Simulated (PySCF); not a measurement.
**Field gradients at the hydrogen positions**

C6H13FOSi2.
Cartesian coordinates in Å at the GFN2-xTB level; atoms count from 1:
```
atom  x, y, z in Å
C1    -2.2535   -1.8506    0.0531
C2    -1.9142   -0.5910    0.2505
C3    -1.3948    0.3193   -0.8227
F4    -2.0130    1.5532   -0.7232
C5     0.0994    0.4638   -0.6594
C6     0.6716    1.4369    0.0360
Si7   -0.1759    2.8465    0.9554
C8     0.8820   -0.6367   -1.3381
O9     2.1328   -0.8597   -0.7750
Si10   2.4899   -1.5538    0.6471
H11   -2.2206   -2.3044   -0.9244
H12   -2.5817   -2.4817    0.8605
H13   -1.9542   -0.1371    1.2297
H14   -1.6384   -0.0619   -1.8234
H15    1.7537    1.4186    0.0707
H16    0.8526    3.4152    1.8355
H17   -1.2723    2.3564    1.7920
H18   -0.6405    3.8605    0.0125
H19    0.2913   -1.5632   -1.3166
H20    1.0474   -0.3651   -2.3904
H21    3.9384   -1.5078    0.5447
H22    1.9547   -0.8168    1.7952
H23    1.9407   -2.9137    0.7001
```

Level: PBE0/pcSseg-1 (PySCF, non-relativistic); Q(2H) = 0.00286 b; rigid geometry, the same for H and D, with no vibrational averaging.

Question: Rank these positions by the coupling χzz of a deuteron there, largest first.
A. H16 (Si–H hydrogen)
B. H18 (Si–H hydrogen)
C. H20 (methylene hydrogen)
D. H11 (vinylic hydrogen)
E. H13 (vinylic hydrogen)

Answer: D (224 kHz), E (218 kHz), C (191 kHz), B (112 kHz), A (107 kHz).

Question: What are Vzz, η and χzz (234.96 MHz × Q × Vzz) at all hydrogens?

Answer: 
| atom | bonded to | bond length (Å) | Vzz (au) | η | χzz (kHz) |
| --- | --- | --- | --- | --- | --- |
| H11 | C1 | 1.078 | 0.3335 | 0.05 | 224 |
| H12 | C1 | 1.076 | 0.3373 | 0.04 | 227 |
| H13 | C2 | 1.080 | 0.3250 | 0.06 | 218 |
| H14 | C3 | 1.098 | 0.2808 | 0.07 | 189 |
| H15 | C6 | 1.083 | 0.3245 | 0.03 | 218 |
| H16 | Si7 | 1.468 | 0.1586 | 0.02 | 107 |
| H17 | Si7 | 1.464 | 0.1637 | 0.04 | 110 |
| H18 | Si7 | 1.461 | 0.1660 | 0.02 | 112 |
| H19 | C8 | 1.099 | 0.2808 | 0.09 | 189 |
| H20 | C8 | 1.099 | 0.2839 | 0.07 | 191 |
| H21 | Si10 | 1.453 | 0.1688 | 0.01 | 113 |
| H22 | Si10 | 1.465 | 0.1578 | 0.03 | 106 |
| H23 | Si10 | 1.468 | 0.1565 | 0.04 | 105 |

Question: Average by the element that carries the hydrogen.

Answer: on C: 208 kHz over 7 positions, mean bond length 1.088 Å; on Si: 109 kHz over 6 positions, mean bond length 1.463 Å.

Question: How does χzz go with the bond length over the 7 C–H bonds?

Answer: A straight-line fit has a slope of -16.4 kHz for each 0.01 Å, with a correlation coefficient of -1.00, over lengths from 1.076 to 1.099 Å. The longer bonds have the smaller couplings here.

Question: A static deuteron (I = 1) shows a doublet split by (3/2)χ, (3/4)χ(1 + η) and (3/4)χ(1 − η) with the field along z, y and x of the gradient. What are these for H14?

Answer: With |χ| = 188.7 kHz and η = 0.071: 283, 152 and 132 kHz, to first order and without motion.

Geometry: GFN2-xTB, one conformer, isolated molecule. GFN2-xTB bond lengths can be off by several hundredths of an ångström, more for odd bonds, and the gradients follow them. A larger basis could move these couplings by a tenth or more.

Time and hardware: the PBE0/pcSseg-1 NMR shielding run behind this (23 atoms in its input) took 2.1 min on one thread of Arm Neoverse N1, with a peak memory of 1.2 GiB. The host was shared with other jobs, which can slow a run.
